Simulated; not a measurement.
Th4+, configuration [Rn].

Method: scalar-relativistic Kohn-Sham, LDA (Slater exchange, Perdew-Wang correlation), spin-unpolarised, spherical densities, point nucleus; computed with a radial shooting solver on a logarithmic mesh with Libxc functionals.

Energy parts (eV):
part                       energy
total                  -719246.84
kinetic                 839154.78
electron-nucleus      -1812187.14
Hartree                 265736.53
exchange-correlation    -11951.00

Orbitals (lengths in bohr, moments of r in powers of bohr; <r^-3> diverges for s and p1/2; r(max) is where P^2 peaks):
orbital,occ.,eigenvalue (eV),r(max),<r^-3>,<r^2>
1s,2,-110015.1,0.008444,-,0.0002782
2s,2,-20429.23,0.04994,-,0.004171
2p,6,-17099.86,0.04244,43280,0.003691
3s,2,-5145.116,0.1412,-,0.02673
3p,6,-4216.145,0.1435,10410,0.02845
3d,10,-3383.932,0.1171,1179,0.02365
4s,2,-1317.903,0.3149,-,0.1242
4p,6,-1014.259,0.3357,2704,0.1445
4d,10,-700.0107,0.3391,277.7,0.1583
4f,14,-363.3202,0.2959,61.20,0.1610
5s,2,-316.7956,0.6589,-,0.5422
5p,6,-223.9235,0.7322,623.8,0.6904
5d,10,-124.2431,0.8341,51.37,0.9770
6s,2,-78.7627,1.403,-,2.549
6p,6,-55.2747,1.655,113.2,3.645

The highest occupied level is 6p at -55.275 eV. For comparison, the ionisation energy in NIST's Atomic Spectra Database is 58 eV (theoretical). In exact Kohn-Sham theory the highest level is minus the ionisation energy, but local and semilocal functionals leave it too shallow, through self-interaction and a potential that decays too fast; potentials with the right tail come closer.

Beside tabulated values, note that scalar-relativistic runs lack spin-orbit coupling.

Time and hardware: the calculation behind this took 0.15 s on one thread (processor not recorded).
